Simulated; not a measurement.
Reactions of BBrClF, SMILES `FB(Cl)Br`.

Gas-phase electronic energies from the program, PBE0-D4/def2-TZVP geometries. CCSD(T)/CBS is the MP2 limit (def2-TZVPP, def2-QZVPP) plus CCSD(T) − MP2 in def2-TZVPP, frozen cores. This one scheme is used for every species. def2 core potentials past Kr. For Br, In, Se, Ti outer-core shells are correlated without core-valence functions, which leaves a few kJ/mol of doubt a bond. Scalar relativity is left out up to krypton. One conformer a species, not always the lowest.

```json
{"reaction": "`FB(Cl)Br` + `OC(F)(F)F` → `FB(Cl)OC(F)(F)F` + HBr", "CCSD(T)/CBS(def2) (kJ/mol)": "-35"}
{"reaction": "`FB(Cl)Br` + `[SeH][SiH]1[NH][AlH]1` → `FB(Cl)[SeH]` + `Br[SiH]1[NH][AlH]1`", "CCSD(T)/CBS(def2) (kJ/mol)": "-26"}
{"reaction": "`FB(Cl)Br` + `N[Si]O` → `NB(F)Cl` + `O[Si]Br`", "CCSD(T)/CBS(def2) (kJ/mol)": "?"}
{"reaction": "`FB(Cl)Br` + `CC(=O)[SiH3]` → `FB([SiH3])Br` + `CC(=O)Cl`", "CCSD(T)/CBS(def2) (kJ/mol)": "80"}
{"reaction": "`FB(Cl)Br` + `C[O][InH2]` → `COB(F)Br` + `[Cl][InH2]`", "CCSD(T)/CBS(def2) (kJ/mol)": "-157"}
{"reaction": "`FB(Cl)Br` + `C=CC=C(F)F` → `ClBBr` + `C=C(F)C=C(F)F`", "CCSD(T)/CBS(def2) (kJ/mol)": "208"}
{"reaction": "`FB(Cl)Br` + `C[Se][Ti]([Cl])([Cl])[Cl]` → `C[Se]B(F)Cl` + `[Cl][Ti]([Cl])([Cl])[Br]`", "CCSD(T)/CBS(def2) (kJ/mol)": "?"}
{"reaction": "`FB(Cl)Br` + `CC(C)N` → `CC(C)NB(F)Cl` + HBr", "CCSD(T)/CBS(def2) (kJ/mol)": "-62"}
```

(1) Fill in the missing values. (Best estimate.)

Largest T1 diagnostic: 0.025, for `C[Se][Ti]([Cl])([Cl])[Cl]`.

## Answers

(1) The calculation gave: `FB(Cl)Br` + `N[Si]O` → `NB(F)Cl` + `O[Si]Br`: -94.1 kJ/mol; `FB(Cl)Br` + `C[Se][Ti]([Cl])([Cl])[Cl]` → `C[Se]B(F)Cl` + `[Cl][Ti]([Cl])([Cl])[Br]`: -36.6 kJ/mol.

Wall-clock times of runs on species here (2 to 15 atoms): PBE0-D4/def2-TZVPP single point (24 runs), 0.5 to 12 s each on 2 to 4 threads, plus one NVIDIA H100 GPU for 2 of the runs; PBE0-D4/def2-TZVP vibrational analysis (23 runs), 3.5 s to 3.2 min each on 2 to 4 threads, plus one NVIDIA H100 GPU for 2 of the runs. They ran on various AMD EPYC, Arm Neoverse and Intel Xeon processors (where recorded). Some hosts and some GPUs were shared, so the times are rough. The program was a development build.
